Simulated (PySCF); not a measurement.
Identify the unknown among the candidates.

All candidates are C7H7FO.

| technique | computed result |
| --- | --- |
| 1H NMR | chemical shifts (computed TMS as zero) by class: 7.72 (2 H), 7.26 (2 H), 4.71 (2 H), 0.48 (1 H) ppm [GIAO B97-2/pcSseg-2] |
| Rotational structure | rotational constants A, B, C: 4.723, 0.938, 0.805 GHz [PBE0-D3(BJ)/def2-TZVP] |
| Dipole | 1.17 D [B97-2/pcSseg-2] |
| 13C NMR | chemical shifts (computed TMS as zero) by class: 173.0 (1 C), 146.0 (1 C), 135.4 (2 C), 121.4 (2 C), 71.4 (1 C) ppm [GIAO B97-2/pcSseg-2] |
| NMR, other nuclei | isotropic shieldings of nuclei other than C and H, by class: 280 (1 O), 293 (1 F) ppm [GIAO B97-2/pcSseg-2] |

Electronic properties: PySCF, gas phase, density fitting. Levels stand in brackets. One conformer (not necessarily the lowest) at the PBE0-D3(BJ)/def2-TZVP geometry, without solvent, vibrations or thermal averaging. NMR values are class means; diastereotopic atoms form classes of their own.

Question: Which candidate is it?
A. `COc1cccc(F)c1`
B. `FCOc1ccccc1`
C. `OCc1ccccc1F`
D. `COc1ccc(F)cc1`
E. `OCc1ccc(F)cc1`

Answer: E. It is `OCc1ccc(F)cc1`. Numbering: `[OH:1][CH2:2][c:3]1[cH:4][cH:5][c:6]([F:7])[cH:8][cH:9]1`. Its formula, C7H7FO, gives 4 degrees of unsaturation: 1 ring and 3 π bonds in the structure found (Kekulé form). 7 carbons fall into 5 classes; from least to most shielded: aromatic C–F carbon [C6] (173.0 ppm), substituted aromatic carbon [C3] (146.0 ppm), aromatic CH carbon [C4/C9] (135.4 ppm, 2 C), aromatic CH carbon [C5/C8] (121.4 ppm, 2 C), carbinol carbon (C–OH) [C2] (71.4 ppm). Hydrogen classes from least to most shielded: 2 H on 2 aromatic CH carbons, C4/C9 (7.72 ppm, a mean of values up to 0.7 ppm apart in this geometry), 2 H on 2 aromatic CH carbons, C5/C8 (7.26 ppm), 2 H on a carbinol carbon (C–OH), C2 (4.71 ppm), 1 H on an alcohol oxygen, O1 (0.48 ppm). The other shieldings belong to: 280 ppm, alcohol oxygen [O1]; 293 ppm, aryl fluorine [F7]. The optimised geometry has point group C1 and is an asymmetric top.

The others, at the same levels:
- `FCOc1ccccc1` fails: its computed 13C shifts are 166.4 (1 C), 136.6 (2 C), 128.5 (1 C), 121.5 (2 C), 106.5 (1 C) ppm, 1H shifts are 7.60 (2 H), 7.36 (2 H), 7.31 (1 H), 5.77 (2 H) ppm and rotational constant A is 4.136 GHz (against 4.723 GHz).
- `COc1ccc(F)cc1` fails: its computed 13C shifts are 166.9 (1 C), 163.2 (1 C), 122.2 (2 C), 119.3 (2 C), 57.0 (1 C) ppm, 1H shifts are 7.20 (2 H), 7.01 (2 H), 3.73 (3 H) ppm and rotational constant A is 4.948 GHz (against 4.723 GHz).
- `OCc1ccccc1F` fails: it has 7 carbon classes against 5; its computed 13C shifts are 169.4 (1 C), 138.3 (1 C), 134.9 (1 C), 132.8 (1 C), 130.0 (1 C), 120.7 (1 C), 64.5 (1 C) ppm, 1H shifts are 7.99 (1 H), 7.50 (1 H), 7.44 (1 H), 7.20 (1 H), 4.99 (2 H), 0.21 (1 H) ppm and rotational constant A is 2.492 GHz (against 4.723 GHz).
- `COc1cccc(F)c1` fails: it has 7 carbon classes against 5; its computed 13C shifts are 174.8 (1 C), 169.5 (1 C), 137.2 (1 C), 117.9 (1 C), 111.4 (1 C), 101.9 (1 C), 57.0 (1 C) ppm, 1H shifts are 7.45 (1 H), 6.93 (1 H), 6.80 (1 H), 6.66 (1 H), 3.74 (3 H) ppm and rotational constant A is 2.843 GHz (against 4.723 GHz).

Each candidate is one conformer, not necessarily the lowest. Dipoles, sizes and rotational constants follow the conformer. The torsions of the flexible species, by atom-mapped SMILES:
- `[OH:1][CH2:2][c:3]1[cH:4][cH:5][c:6]([F:7])[cH:8][cH:9]1`: O1–C2–C3–C4 41°, H–O1–C2–C3 56°
- `[F:1][CH2:2][O:3][c:4]1[cH:5][cH:6][cH:7][cH:8][cH:9]1`: F1–C2–O3–C4 -79°, C2–O3–C4–C5 19°
- `[CH3:1][O:2][c:3]1[cH:4][cH:5][c:6]([F:7])[cH:8][cH:9]1`: C1–O2–C3–C4 178°
- `[OH:1][CH2:2][c:3]1[cH:4][cH:5][cH:6][cH:7][c:8]1[F:9]`: O1–C2–C3–C4 18°, H–O1–C2–C3 64°
- `[CH3:1][O:2][c:3]1[cH:4][cH:5][cH:6][c:7]([F:8])[cH:9]1`: C1–O2–C3–C4 179°

Wall times with 16 atoms in the input: B97-2/pcSseg-2 NMR shielding (5 runs), 35 s to 3.2 min each; PBE0-D3(BJ)/def2-TZVP geometry optimisation (5 runs), 5 to 15 min each. They ran on 2 threads of various AMD EPYC and Intel Xeon processors. Each time covers all that its run computed. The hosts were shared, so the times are rough.
